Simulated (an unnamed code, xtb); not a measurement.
One start, two levels: [H3O4Si]− (intended: bonds 3 H–O, 4 O–Si), bond O4-H7 stretched by 0.5 A.

```xyz
8

O     -0.5327    -0.5681     1.5548
Si    -0.0546    -0.1211     0.1587
O      0.9137    -1.2219    -0.6711
O     -1.2414     0.2258    -0.9815
O      0.8720     1.2857     0.1092
H      0.6192    -2.1080    -0.4831
H     -2.1218     1.2584    -0.4675
H      1.5458     1.2489     0.7804
```
Charge -1, spin multiplicity 1.

With GFN2-xTB in xtb the first stationary point (minimum) lies 212.5 kJ/mol below the start; the intended bonds are there; point group C3.

What does PBE0/def2-TZVPD, restricted in the unnamed code give from the same start?

The same connectivity: the first stationary point (minimum) lies 251.1 kJ/mol below the start; the intended bonds are there; point group C3.
Bonds (Å): O1–Si2 1.558, Si2–O3 1.684, Si2–O4 1.685, Si2–O5 1.685, O3–H6 0.959, O4–H7 0.959, O5–H8 0.959; angles (°): O1–Si2–O3 115.2, O1–Si2–O4 115.2, O1–Si2–O5 115.2, O3–Si2–O4 103.2, O3–Si2–O5 103.2, O4–Si2–O5 103.2, Si2–O3–H6 106.9, Si2–O4–H7 106.9, Si2–O5–H8 106.9.  Bonds are judged by distance (1.2 times the sum of covalent radii, 1.32 for bridging hydrogen, 1.5 where pieces are held stiffly; atoms across a flat four-ring of two O, N, S or halogen bridges, and doubly bridged s-block atoms, are not joined).
